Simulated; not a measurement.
Reactions of C₂H₄FNOSi, SMILES `OC(F)=C=N[SiH3]`.

Computed with an electronic-structure code on PBE0-D4/def2-TZVP structures; ΔE is electronic, products minus reactants. CBS: MP2 limit from def2 TZ/QZ plus the TZ coupled-cluster correction, frozen cores. This one scheme is used for every species. For Ga outer-core shells are correlated without core-valence functions, which leaves a few kJ/mol of doubt a bond. Scalar relativity is left out up to krypton. Each species was taken in one conformer, which may not be the lowest.

```tsv
reaction	HF/CBS(def2) (kJ/mol)	CCSD/CBS(def2) (kJ/mol)
`OC(F)=C=N[SiH3]` + `C1CCC1` → `[SiH3]C1CCC1` + `N=C=C(O)F`	77	57
`OC(F)=C=N[SiH3]` + `C[O][Ga]([OH])[SH]` → `C[O][Ga]([SH])[O][SiH3]` + `N=C=C(O)F`	-60	-52
`OC(F)=C=N[SiH3]` + `[OH][GaH2]` → `[SiH3][O][GaH2]` + `N=C=C(O)F`	-64	-54
`OC(F)=C=N[SiH3]` + `[SH][AlH][SH]` → `[SiH3][S][AlH][SH]` + `N=C=C(O)F`	5	-11
`OC(F)=C=N[SiH3]` + `CB(N)O` → `CB(N)O[SiH3]` + `N=C=C(O)F`	-46	-43
`OC(F)=C=N[SiH3]` + `N[SiH2]O[SiH3]` → `[SiH3]N[SiH2]O[SiH3]` + `N=C=C(O)F`	2	-7
```

Q: Give the CCSD(T)/CBS values in the same order. (Best estimate.)

A: Computed: 55, -51, -52, -14, -42, -7 kJ/mol.

Largest T1 diagnostic: 0.015, for `[OH][GaH2]`.

Wall-clock times of runs on species here: PBE0-D4/def2-TZVP vibrational analysis (10 runs), 40 s to 5.5 min each. They ran on 2 to 4 threads of Arm Neoverse V1 or Arm Neoverse V2 (where recorded). Some shared hosts; development build.
